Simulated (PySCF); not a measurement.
Several molecules and their computed UV-vis stick spectra, shuffled. The calculation used TDDFT CAM-B3LYP/def2-SVPD, vertical, gas phase, core orbitals frozen in the response in PySCF 2.14.0, density-fitted response routines. Geometries: PBE0-D3(BJ)/def2-SVP; one conformer of each isolated species. Triplets are in the Tamm–Dancoff approximation. Relativistic effects are left out although some hold elements past zinc.

A. `[H][Ge]([H])([CH3])[CH3]`
B. `[H][Al]([H])[c]1ccccc1`
C. `C[CH2][Al]([C]#N)[CH2]C`
D. `C[CH2][GeH3]`
E. `BPBOC`

Lowest singlet levels (six at most, fewer where fewer were computed) with oscillator strengths:

1. 155 nm (f 0.051); 150 nm (f 0.006); 147 nm (f 0.096); 145 nm (f 0.051); 143 nm (f 0.095); 143 nm (f 0.000); T1 7.77 eV
2. 162 nm (f 0.004); 149 nm (f 0.125); 147 nm (f 0.067); 144 nm (f 0.171); 144 nm (f 0.157); 142 nm (f 0.035); T1 7.35 eV
3. 247 nm (f 0.008); 241 nm (f 0.001); 232 nm (f 0.218); 224 nm (f 0.000); 199 nm (f 0.055); 192 nm (f 0.190); T1 3.87 eV
4. 255 nm (f 0.000); 205 nm (f 0.010); 198 nm (f 0.000); 191 nm (f 0.077); 183 nm (f 0.011); 171 nm (f 0.097); T1 4.62 eV
5. 249 nm (f 0.305); 208 nm (f 0.017); 204 nm (f 0.097); 193 nm (f 0.005); 187 nm (f 0.038); 183 nm (f 0.037); T1 3.50 eV

Question: Match each spectrum to its molecule.

Answer: 1 = A, 2 = D, 3 = B, 4 = C, 5 = E.
- A: S1 at 8.01 eV, HOMO→LUMO (92%); Löwdin shares by element: HOMO carbon 55%, germanium 23%, hydrogen 5% or more (atoms not listed hold the other 17%); LUMO germanium 42%, carbon 23%, hydrogen 5% or more (atoms not listed hold the other 30%); HOMO -9.92 and LUMO 1.15 eV.
- B: S1 at 5.02 eV, HOMO→LUMO (72%), HOMO-1→LUMO+1 (19%), HOMO→LUMO+3 (8%); Löwdin shares by element: HOMO carbon 81% or more (atoms not listed hold the other 19%); LUMO aluminium 49%, carbon 20% or more, hydrogen 7% or more (atoms not listed hold the other 25%); HOMO -8.60 and LUMO -0.72 eV; point group C2v, 1 of its 6 listed states under f = 0.0005.
- C: S1 at 4.87 eV, HOMO→LUMO (97%); Löwdin shares by element: HOMO carbon 53% or more, aluminium 17% (atoms not listed hold the other 30%); LUMO aluminium 44%, carbon 27% or more, nitrogen 12% (atoms not listed hold the other 18%); HOMO -9.08 and LUMO -0.76 eV.
- D: S1 at 7.68 eV, HOMO→LUMO (86%), HOMO→LUMO+1 (11%); Löwdin shares by element: HOMO carbon 48%, germanium 24%, hydrogen 5% or more (atoms not listed hold the other 24%); LUMO germanium 49%, carbon 16%, hydrogen 8% or more (atoms not listed hold the other 27%); HOMO -9.64 and LUMO 1.04 eV.
- E: S1 at 4.98 eV, HOMO→LUMO (94%); Löwdin shares by element: HOMO phosphorus 55%, boron 29%, oxygen 6%; LUMO boron 55%, phosphorus 20%, hydrogen 8% or more (atoms not listed hold the other 17%); HOMO -8.20 and LUMO -0.34 eV.
B and E have S1 within 0.05 eV of each other; their strongest listed levels stand at 5.34 eV (f 0.218) and 4.98 eV (f 0.305).
C and E have S1 within 0.12 eV of each other; their strongest listed levels stand at 7.24 eV (f 0.097) and 4.98 eV (f 0.305).


Run times: 5 timed runs behind this (TDDFT CAM-B3LYP/def2-SVPD; inputs of 11 to 17 atoms) needed 23 to 96 s of wall time each (median 56 s), on one thread of various Arm Neoverse and Intel Xeon processors (where recorded). Some hosts were shared with other jobs, which can slow a run.
